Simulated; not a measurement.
Reactions of `B[O][AlH][OH]`.

Isolated molecules relaxed with PBE0-D4/def2-TZVP; ΔE leaves out vibrations. CCSD(T)/CBS adds triple-zeta CCSD(T) − MP2 to the extrapolated MP2 energy (def2 sets, frozen cores). This one scheme is used for every species, atoms too. For atomizations the MP2-based limit and the directly extrapolated one differ by several kJ/mol either way, and by 10 to 25 for some Ge, Se and Sn compounds, so smaller differences from it don't rank the levels. Functionals use def2-TZVPP. Open shells (•) are unrestricted, without spin–orbit coupling. Spin–orbit coupling would lower the free atoms: a little for Al, B, O. Each species was taken in one conformer, which may not be the lowest.

```tsv
reaction	CCSD(T)/CBS(def2) (kJ/mol)
`B[O][AlH][OH]` + `C#CC` → `C#[C][AlH][OH]` + `BOC`	?
`B[O][AlH][OH]` + `[SiH3]CS` → `B[O][AlH][CH2]S` + `O[SiH3]`	53
`B[O][AlH][OH]` + `CNC` → `BN(C)C` + `[OH][AlH][OH]`	-22
`B[O][AlH][OH]` + `OC(F)Cl` → `BOC(F)Cl` + `[OH][AlH][OH]`	16
`B[O][AlH][OH]` + `C=COCO` → `BOCO` + `C=C[O][AlH][OH]`	7
`B[O][AlH][OH]` + `C=CO[SiH2]C` → `BO[SiH2]C` + `C=C[O][AlH][OH]`	3
`B[O][AlH][OH]` + `N=CF` → `BN=CF` + `[OH][AlH][OH]`	?
`B[O][AlH][OH]` + `[NH2][AlH][OH]` → `B[O][AlH][NH2]` + `[OH][AlH][OH]`	0
`B[O][AlH][OH]` + H₂ → `[OH][AlH2]` + `BO`	123
`B[O][AlH][OH]` → Al• + B• + 4 H• + 2 O•	?
```

Fill in the missing values. (Estimate.)

Computed: `B[O][AlH][OH]` + `C#CC` → `C#[C][AlH][OH]` + `BOC`: +145.3 kJ/mol; `B[O][AlH][OH]` + `N=CF` → `BN=CF` + `[OH][AlH][OH]`: +31.9 kJ/mol; `B[O][AlH][OH]` → Al• + B• + 4 H• + 2 O•: +3024.2 kJ/mol.

Largest T1 diagnostic: 0.018, for Al•.

Wall times of runs on species here (2 to 13 atoms): PBE0-D4/def2-TZVPP single point (24 runs), 0.05 to 23 s each on 2 to 4 threads, plus one NVIDIA H100 GPU for one of the runs; PBE0-D4/def2-TZVP vibrational analysis (20 runs), 0.15 s to 5 min each on 2 to 4 threads. They ran on various AMD EPYC, Arm Neoverse and Intel Xeon processors (where recorded). Some hosts and some GPUs were shared, so the times are rough. The program was a development build.
